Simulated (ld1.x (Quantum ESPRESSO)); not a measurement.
Hf: TM pseudisation with LDA (PZ), scalar-relativistic reference atom.

```
Element                 : Hf
Generator               : ld1.x (Quantum ESPRESSO) 7.5
Type                    : norm-conserving Troullier–Martins (Kleinman–Bylander form)
Functional              : LDA (PZ)
Relativity              : scalar-relativistic
Frozen core             : [Kr] 4d10 4f14
Valence charge          : 12
Reference configuration : 5s2 5p6 5d2 6s1 6p0 (charge +1)
Partial waves           : 5s (bound): rc 1.30 bohr; 5p (bound): rc 2.15 bohr; 5d (bound): rc 2.75 bohr
Local potential         : all-electron potential smoothed inside 1.60 bohr (lloc = -2)
Core correction         : Bessel-smoothed model core, default radius (core density twice the valence density)
```

Occupied shells without a wave of their own: 6s. They enter only through the test configuration that unscreens the potential, and ld1.x also counts them in the model core charge.

All-electron outer shells of the reference configuration (LDA (PZ), scalar-relativistic, ld1.x):

```json
{"shell": "5s", "level (eV)": "-74.20", "outermost node (bohr)": "0.55", "outermost maximum (bohr)": "1.01"}
{"shell": "5p", "level (eV)": "-42.74", "outermost node (bohr)": "0.60", "outermost maximum (bohr)": "1.16"}
{"shell": "4f", "level (eV)": "-24.07", "outermost node (bohr)": "–", "outermost maximum (bohr)": "0.45"}
{"shell": "6s", "level (eV)": "-11.26", "outermost node (bohr)": "1.36", "outermost maximum (bohr)": "2.75"}
{"shell": "5d", "level (eV)": "-9.48", "outermost node (bohr)": "0.67", "outermost maximum (bohr)": "1.67"}
{"shell": "6p", "level (eV)": "-6.52", "outermost node (bohr)": "1.64", "outermost maximum (bohr)": "3.57"}
```

**Question.** Does the generator finish with these settings?

**Answer.** No. ld1.x (Quantum ESPRESSO) 7.5 stopped with "run_pseudo: Errors in PS-KS equation": the pseudo-atom solver did not find the valence states with the expected number of nodes, which is the usual sign of a ghost state. Before that it printed "Warning: n=2, l=0 expected 1 nodes, found 2".

Cost: the run behind this lasted 0.52 s of wall time on one thread (processor not recorded).
